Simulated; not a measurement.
Reactions of C3H6OSi, SMILES `[SiH3]OC1=CC1`.

Computed with an electronic-structure code on PBE0-D4/def2-TZVP structures; ΔE is electronic, products minus reactants. CBS: MP2 limit from def2 TZ/QZ plus the TZ coupled-cluster correction, frozen cores. This one scheme is used for every species. Elements past krypton have def2 core potentials. For In outer-core shells are correlated without core-valence functions, which leaves a few kJ/mol of doubt a bond. One conformer a species, not always the lowest.

Q: Order these by ΔE at CCSD(T)/CBS, lowest first. (Best estimate.)
A. `[SiH3]OC1=CC1` → `O=C1CC[SiH2]1`
B. `[SiH3]OC1=CC1` + `[CH3][In]([NH2])[OH]` → `[CH3][In]([NH2])[O][SiH3]` + `OC1=CC1`
C. `[SiH3]OC1=CC1` + H₂O → `OC1=CC1` + silanol
D. `[SiH3]OC1=CC1` + `N[SiH2]S` → `[SiH3]N[SiH2]S` + `OC1=CC1`
E. `[SiH3]OC1=CC1` → `C[SiH]1C=CO1`

A: E (-50.0 kcal/mol), A (-23.4 kcal/mol), B (-7.0 kcal/mol), C (+0.3 kcal/mol), D (+5.9 kcal/mol).

Largest T1 diagnostic: 0.015, for `O=C1CC[SiH2]1`.

Wall-clock times of runs on species here: PBE0-D4/def2-TZVP vibrational analysis (7 runs), 0.8 s to 2.2 min each. They ran on 2 to 4 threads of various AMD EPYC and Arm Neoverse processors (where recorded), plus one NVIDIA H100 GPU for one of the runs. Some shared hosts and GPUs; development build.
